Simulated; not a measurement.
Born–Oppenheimer molecular dynamics of Cl2H2OSn (6 atoms, charge 0, multiplicity 1). It goes on from the last frame of an earlier run, with new velocities.

Theory: RKS PBE0/def2-SVP.

```json
{
  "ensemble": "NVE (velocity Verlet)",
  "time step": "0.5 fs",
  "steps asked": "100",
  "starting velocities drawn for": "200 K",
  "masses": "H 10 u",
  "seed": "479109"
}
```

First frame:

```xyz
6
Properties=species:S:1:pos:R:3
Sn 0.086 -0.034 0.059
Cl 0.103 0.109 2.399
H 1.721 0.018 -0.511
Cl -1.242 1.727 -0.714
O -0.751 -1.662 -0.573
H -1.706 -1.712 -0.387
```

(1) What does the run give?

(2) What happens to the structure?

(3) How do temperature and energy run in time?

## Answers

(1) The run went to its last step.

```json
{
 "steps done": "100",
 "time covered": "50 fs",
 "mean temperature over the second half": "133 K",
 "spread of the potential energy over the second half": "2.0 meV per atom",
 "mean potential energy of the second half above the start": "5.8 meV per atom"
}
```

The conserved energy stayed within 0.024 meV per atom of its start (net change 0.02 meV per atom), so the integration is sound. A run of 0.05 ps of so small a system gives no equilibrium averages.

(2) The same pairs are bonded in the first frame and the last. Pairs count as bonded within 1.25 times the sum of covalent radii (0.12 Å more for H–H). Another seed would give other details.

(3) 
| time (fs) | T (K) | potential energy less start (eV) | conserved less start (meV/atom) |
| --- | --- | --- | --- |
| 0 | 200 | 0.000 | 0.00 |
| 2.5 | 200 | 0.000 | 0.00 |
| 5 | 156 | 0.023 | 0.02 |
| 7.5 | 138 | 0.032 | 0.02 |
| 10 | 150 | 0.026 | 0.00 |
| 12.5 | 128 | 0.037 | 0.00 |
| 15 | 77 | 0.064 | 0.02 |
| 17.5 | 56 | 0.075 | 0.02 |
| 20 | 89 | 0.058 | 0.01 |
| 22.5 | 131 | 0.036 | 0.00 |
| 25 | 130 | 0.036 | 0.00 |
| 27.5 | 108 | 0.048 | 0.02 |
| 30 | 123 | 0.040 | 0.01 |
| 32.5 | 153 | 0.024 | 0.00 |
| 35 | 141 | 0.030 | 0.00 |
| 37.5 | 105 | 0.049 | 0.02 |
| 40 | 99 | 0.053 | 0.02 |
| 42.5 | 134 | 0.034 | 0.01 |
| 45 | 169 | 0.016 | 0.00 |
| 47.5 | 163 | 0.019 | 0.01 |
| 50 | 149 | 0.027 | 0.02 |

Time of the run: 3.7 min on 1 thread of Intel(R) Xeon(R) 6975P-C (Granite Rapids) (shared host), peak memory 0.2 GiB.
